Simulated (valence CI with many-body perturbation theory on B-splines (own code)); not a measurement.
# Energy levels of Es85+

Calculated by valence CI with perturbative core correlation (CI+MBPT): four valence electrons over a frozen Dirac-Fock core [Ne], a basis of 11 s, 11 p, 10 d, 8 f, 5 g, 2 h functions for each j, with the one-electron correlation potential Σ1, the two-electron term Σ2, the three-electron term Σ3, Breit, model QED; selected CI, second order for the rest, scaled by the run's own slope (own B-spline code, finite nucleus).

The last digits are not significant, and no measured levels were compared; by estimate large intervals hold to a few tenths of a per cent, small ones and those within an open d or f shell to about a per cent. Among the levels kept, up to 610 cm⁻¹ of a level comes from second order outside the variational space, and about a tenth of that is noise between levels of different J, which matters for small intervals.

Levels 136 to 165 of 165, with energies above the lowest level, (3s^2 3p1/2^2) J=0. "Leading %" is the weight of the configuration and term that name the level; weights of strongly mixed levels are sums over their largest components and can fall short, so below about 35 % the name and the second component can differ from the true leading terms, or belong to a minority configuration. In the jj column 3d3/2^4 stands for four electrons in 3d with j = 3/2.

| No. | Configuration | Term | J | E (Ry) | Leading % | Second component | Leading jj |
| --- | --- | --- | --- | --- | --- | --- | --- |
| 136 | 3s3p²3d | ³F | 4 | 399.99 | 50 | 36 % 3s3p²3d ⁵D | 3s 3p3/2^2 3d5/2 (100 %) |
| 137 | 3p³3d | ⁵D° | 1 | 400.01 | 39 | 36 % 3p³3d ³D° | 3p1/2 3p3/2^2 3d3/2 (88 %) |
| 138 | 3p³3d | ⁵D° | 0 | 400.54 | 48 | 21 % 3p³3d ³P° | 3p1/2 3p3/2^2 3d3/2 (87 %) |
| 139 | 3p³3d | ³F° | 3 | 401.00 | 32 | 29 % 3p³3d ³G° | 3p1/2 3p3/2^2 3d3/2 (92 %) |
| 140 | 3p³3d | ³G° | 4 | 401.11 | 41 | 32 % 3p³3d ¹G° | 3p1/2 3p3/2^2 3d3/2 (82 %) |
| 141 | 3p³3d | ⁵D° | 2 | 402.46 | 18 | 12 % 3s3p3d² ⁵F° | 3p1/2 3p3/2^2 3d3/2 (50 %) |
| 142 | 3s3p²3d | ³P | 0 | 402.48 | 69 | 26 % 3s3p²3d ¹S | 3s 3p3/2^2 3d5/2 (98 %) |
| 143 | 3s3p3d² | ⁵D° | 1 | 402.48 | 26 | 14 % 3s3p3d² ⁵F° | 3s 3p3/2 3d3/2^2 (68 %) |
| 144 | 3p³3d | ³D° | 3 | 403.12 | 13 | 12 % 3s3p3d² ⁵F° | 3s 3p3/2 3d3/2^2 (52 %) |
| 145 | 3s3p²3d | ³P | 1 | 403.19 | 44 | 18 % 3s3p²3d ³S | 3s 3p3/2^2 3d5/2 (99 %) |
| 146 | 3s3p²3d | ³D | 3 | 403.30 | 41 | 20 % 3s3p²3d ¹F | 3s 3p3/2^2 3d5/2 (99 %) |
| 147 | 3p³3d | ³F° | 2 | 403.32 | 57 | 16 % 3p³3d ¹D° | 3p1/2 3p3/2^2 3d3/2 (86 %) |
| 148 | 3s3p3d² | ⁵D° | 0 | 404.09 | 65 | 20 % 3s3p3d² ³P° | 3s 3p3/2 3d3/2^2 (87 %) |
| 149 | 3s3p3d² | ⁵G° | 3 | 404.91 | 14 | 10 % 3s3p3d² ⁵F° | 3s 3p3/2 3d3/2^2 (66 %) |
| 150 | 3s3p²3d | ³P | 2 | 405.06 | 34 | 29 % 3s3p²3d ³D | 3s 3p3/2^2 3d5/2 (98 %) |
| 151 | 3s3p²3d | ³D | 3 | 405.11 | 74 | 6 % 3s3p²3d ³F | 3s 3p3/2^2 3d5/2 (99 %) |
| 152 | 3s3p3d² | ³F° | 4 | 405.26 | 24 | 22 % 3s3p3d² ³G° | 3s 3p3/2 3d3/2^2 (82 %) |
| 153 | 3p³3d | ³S° | 1 | 405.33 | 16 | 16 % 3p³3d ³P° | 3p1/2 3p3/2^2 3d3/2 (64 %) |
| 154 | 3s3p3d² | ⁵F° | 2 | 405.52 | 14 | 12 % 3p³3d ³D° | 3s 3p3/2 3d3/2^2 (62 %) |
| 155 | 3s3p²3d | ³F | 4 | 405.56 | 60 | 17 % 3s3p²3d ¹G | 3s 3p3/2^2 3d5/2 (99 %) |
| 156 | 3p³3d | ³D° | 1 | 406.38 | 20 | 16 % 3s3p3d² ⁵D° | 3p1/2 3p3/2^2 3d3/2 (67 %) |
| 157 | 3s3p²3d | ³D | 3 | 406.51 | 50 | 17 % 3s3p²3d ¹F | 3s 3p3/2^2 3d5/2 (99 %) |
| 158 | 3s3p²3d | ¹D | 2 | 406.71 | 45 | 29 % 3s3p²3d ³D | 3s 3p3/2^2 3d5/2 (99 %) |
| 159 | 3s3p3d² | ³P° | 2 | 407.95 | 24 | 14 % 3s3p3d² ⁵P° | 3s 3p3/2 3d3/2^2 (70 %) |
| 160 | 3s3p²3d | ¹P | 1 | 408.02 | 36 | 29 % 3s3p²3d ³P | 3s 3p3/2^2 3d5/2 (99 %) |
| 161 | 3s3p3d² | ³D° | 1 | 409.13 | 24 | 10 % 3s3p3d² ¹P° | 3s 3p3/2 3d3/2^2 (76 %) |
| 162 | 3s3p3d² | ³F° | 2 | 409.18 | 36 | 14 % 3s3p3d² ¹D° | 3s 3p3/2 3d3/2^2 (84 %) |
| 163 | 3s3p²3d | ¹D | 2 | 409.27 | 33 | 26 % 3s3p²3d ³P | 3s 3p3/2^2 3d5/2 (98 %) |
| 164 | 3s3p3d² | ³G° | 3 | 409.75 | 31 | 12 % 3s3p3d² ¹F° | 3s 3p3/2 3d3/2^2 (73 %) |
| 165 | 3s3p3d² | ³P° | 1 | 412.67 | 19 | 16 % 3s3p3d² ¹P° | 3s 3p3/2 3d3/2^2 (76 %) |

Run time: the calculation behind this took 1.8 min on one thread of Arm Neoverse V1. The host was shared with other jobs, which can slow a run.
